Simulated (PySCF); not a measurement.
Compound: C₇H₆P₂.
Atom-mapped SMILES: `[CH:1]#[C:2][c:3]1[p:4][cH:5][cH:6][c:7]([CH3:8])[p:9]1` (hydrogens: H10 on C1; H11 on C5; H12 on C6; H13, H14, H15 on C8)

The calculation used TDDFT wB97X-D/def2-SVPD, vertical, gas phase, core orbitals frozen in the response (PySCF 2.14.0, density-fitted response routines). Isolated species at its GFN2-xTB geometry, gas phase.

```csv
state,E (eV),E (hartree),f,|μ| (D),"main configurations (H = HOMO, L = LUMO)"
S1,3.88,0.1426,0.0062,0.65,"H-1→L (44%), H→L+1 (41%), H→L (9%)"
S2,4.06,0.1491,0.0000,0.05,H-2→L (98%)
S3,4.24,0.1558,0.098,2.47,"H→L (74%), H-1→L+1 (10%)"
S4,4.41,0.1620,0.018,1.04,H-2→L+1 (93%)
S5,4.84,0.1779,0.351,4.38,"H-1→L+1 (78%), H→L (10%)"
S6,4.87,0.1791,0.0035,0.43,H-3→L (93%)
S7,4.92,0.1808,0.267,3.78,"H→L+1 (47%), H-1→L (40%)"
S8,5.22,0.1917,0.0057,0.54,H-4→L (93%)
```

Triplets (Tamm–Dancoff): T1 2.68 eV, H→L (56%), H-1→L+1 (30%); T2 3.23 eV, H-1→L+1 (47%), H→L (38%), H-1→L (13%); T3 3.30 eV, H-1→L (66%), H→L+1 (24%).

The lowest singlet comes at 319 nm (374 kJ/mol) in the ultraviolet; it is weak; its leading configuration is HOMO-1→LUMO (44%). The strongest level in the table is S5 at 4.84 eV (256 nm, f = 0.351). Löwdin shares by element: HOMO carbon 56% or more, phosphorus 16% or more (atoms not listed hold the other 29%); LUMO phosphorus 33%, carbon 30% or more (atoms not listed hold the other 36%). Weighted by f, the mean energy of these states is 4.77 eV. The oscillator strengths of these states sum to 0.750; summed over the whole spectrum of an exact calculation they would give the number of electrons, 78 (Thomas–Reiche–Kuhn). Orbital energies (eV): HOMO-3 -10.05, HOMO-2 -9.27, HOMO-1 -8.90, HOMO -8.65, LUMO -0.69, LUMO+1 -0.43, LUMO+2 2.16. The window holds the lowest 8 singlets.

Run time: the TDDFT wB97X-D/def2-SVPD run behind this (15 atoms in its input) needed 46 s on one thread of Arm Neoverse V2, with a peak memory of 1.1 GiB. The host was shared, so the time is rough.
